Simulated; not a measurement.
Ts, 117 electrons, occupied as [Rn] 5f14 6d9.75 7s2 7p5.25 (fractional occupations, a model configuration).

Method: scalar-relativistic Kohn-Sham, SCAN, spin-polarised, spherical densities, finite nucleus; open shells are filled with parallel spins first (spin-orbit coupling, left out, can overturn this in heavy ions); meta-GGA in the generalised Kohn-Sham scheme; Fermi nuclear charge, rms radius 6.13 fm (estimated from 0.836 A^(1/3) + 0.57 fm); computed with a radial shooting solver on a logarithmic mesh with Libxc functionals.

Energy parts (eV):
| part | energy |
|---|---|
| total | -1439385.92 |
| kinetic | 1989584.33 |
| electron-nucleus | -3911107.43 |
| Hartree | 502374.95 |
| exchange-correlation | -20237.77 |

Orbitals (lengths in bohr, moments of r in powers of bohr; <r^-3> diverges for s and p1/2; r(max) is where P^2 peaks):
orbital  occ.  eigenvalue (eV)  <r^-3>    r(max)   <1/r>       <r>
1s up       1        -217480.9       -  0.004615   211.8  0.008965
1s down     1        -217480.9       -  0.004615   211.8  0.008965
2s up       1        -45369.58       -   0.03125   49.95   0.03772
2s down     1        -45369.56       -   0.03125   49.95   0.03772
2p up       3        -32882.94  144600   0.02995   33.38   0.03920
2p down     3        -32882.92  144600   0.02995   33.38   0.03920
3s up       1        -12325.28       -   0.09144   17.51   0.09917
3s down     1        -12325.26       -   0.09144   17.51   0.09917
3p up       3        -9010.211   38880    0.1017   13.10    0.1105
3p down     3        -9010.193   38880    0.1017   13.10    0.1105
3d up       5        -7182.587    3162   0.08485   11.66    0.1026
3d down     5        -7182.565    3162   0.08485   11.66    0.1026
4s up       1        -3623.776       -    0.2034   7.599    0.2116
4s down     1        -3623.744       -    0.2034   7.599    0.2116
4p up       3        -2552.953   11520    0.2315   5.994    0.2413
4p down     3        -2552.932   11520    0.2315   5.994    0.2413
4d up       5        -1856.339   890.1    0.2349   5.326    0.2498
4d down     5        -1856.313   890.1    0.2349   5.326    0.2498
4f up       7        -1235.764   208.3    0.1975   4.943    0.2362
4f down     7        -1235.735   208.3    0.1975   4.943    0.2362
5s up       1        -993.6567       -    0.4033   3.605    0.4149
5s down     1        -993.6028       -    0.4033   3.605    0.4149
5p up       3        -634.6663    3388    0.4685   2.890    0.4847
5p down     3        -634.6501    3387    0.4685   2.890    0.4848
5d up       5        -375.5535   236.8    0.5129   2.482    0.5429
5d down     5        -375.5400   236.8    0.5129   2.482    0.5428
6s up       1        -206.4402       -    0.7853   1.687    0.8244
6s down     1        -206.2590       -    0.7852   1.688    0.8241
5f up       7        -142.1531   43.25    0.5543   2.069    0.6246
5f down     7        -142.1013   43.26    0.5543   2.070    0.6244
6p up       3        -104.5390   750.0    0.9546   1.289     1.026
6p down     3        -104.2664   750.4    0.9543   1.290     1.026
6d up       5         -32.4819   36.95     1.175  0.9626     1.345
6d down  4.75         -32.2539   36.92     1.175  0.9627     1.343
7s up       1         -25.3921       -     1.679  0.6878     1.890
7s down     1         -24.8696       -     1.674  0.6978     1.860
7p up       3          -7.0261   80.24     2.344  0.4504     2.785
7p down  2.25          -6.2085   78.14     2.354  0.4434     2.844

The highest occupied level is 7p down at -6.209 eV. The electron density at the nucleus is 6.515e+07 e/bohr^3 (large components only). The density falls to 0.001 e/bohr^3 at r = 4.83 bohr. The spin density at the nucleus is -184.3 e/bohr^3 (1s -2.4, 2s -0.3, 3s 2.0, 4s 6.1, 5s 7.4, 6s -45.3, 7s -151.8). Spin moment in Bohr magnetons: 1.

Time and hardware: the run behind this took 0.64 s (wall time) on one thread (processor not recorded).
